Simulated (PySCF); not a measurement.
19F chemical shifts

Equivalent nuclei averaged, gas phase, single conformer, non-relativistic Hamiltonian. Geometry from GFN2-xTB; PBE0/pcSseg-1 with gauge-including orbitals; PySCF.

Shieldings were converted by a linear fit to measured shifts: 19F: δ = 146.13 − 0.903σ +14.6 on sp3 carbon (rms 6.0 ppm, 223 shifts, 7.0 ppm with the 5 outliers that the fit left out vs CFCl3, solution or neat liquid). Occasional misses reach two or three times the rms, and more in compound classes unlike the fitted ones.

Q: Give the 19F shifts of `OC[C@@H]1C=CCC[C@@H]1F`.

A: 
```
              compound                environment  δ (ppm)
OC[C@@H]1C=CCC[C@@H]1F  fluorine on an sp3 carbon   -208.6
```

Q: Match the shifts 55.4, -144.5, -214.6 ppm to `CC[C@@]1(C)C[C@H]1C(=O)F`, `C[SiH2]C1=CC[SiH2][SiH2][C@@H]1F`, `C=C1C=C(Cl)/C1=C\F`.

A: 55.4: CC[C@@]1(C)C[C@H]1C(=O)F (fluorine bonded to C); -144.5: C=C1C=C(Cl)/C1=C\F (vinylic fluorine); -214.6: C[SiH2]C1=CC[SiH2][SiH2][C@@H]1F (fluorine on an sp3 carbon).

Run times: 4 timed runs behind this (PBE0/pcSseg-1 NMR shielding; inputs of 12 to 22 atoms) took 30 s to 1.7 min of wall time each, on one thread of Arm Neoverse V1 or Intel Xeon at 2.7 GHz (where recorded). Some hosts were shared, so the times are rough.
